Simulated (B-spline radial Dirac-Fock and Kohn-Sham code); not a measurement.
**X-ray lines that fill the K vacancy in Fr²⁺**

System: francium as Fr²⁺, configuration [Xe] 4f14 5d10 6s2 6p5.

These are calculated numbers from a radial B-spline solver; the model is independent-particle radiative and Coulomb Auger rates from relativistic LDA hole-state orbitals, with Dirac-Fock energies.

```
 line  multipole  energy (eV)  width (meV)  share (%)
 K-L1         M1      82484.1         55.0     0.0758
  Kα2         E1      83223.8        21400       29.6
  Kα1         E1      86099.1        35300       48.7
 K-M1         M1      96469.8         17.5     0.0241
  Kβ3         E1      96802.2         3940       5.44
  Kβ1         E1      97460.8         7740       10.7
Kβ5''         E2      97992.5          124      0.171
 Kβ5'         E2      98127.7          146      0.202
Kβ2''         E1     100115.2          965       1.33
 Kβ2'         E1     100283.1         1940       2.67
 K-N4         E2     100521.2         34.8     0.0481
 K-N5         E2     100552.4         41.0     0.0566
 K-O2         E1     100943.8          213      0.294
 K-O3         E1            –          423      0.584
 K-P2         E1     101113.5         29.0     0.0400
 K-P3         E1     101119.0         55.9     0.0772
```

The listed lines hold 100.0 % of the radiative rate. A dash stands for an energy that rests on an unreliable hole state. The radiative width is 72.4 eV in the length form and 74.1 eV in the velocity form; the two differ because the transition energies are not eigenvalue differences of the potential that gave the orbitals. Kα2/Kα1 is 0.608 and Kβ/Kα is 0.277.
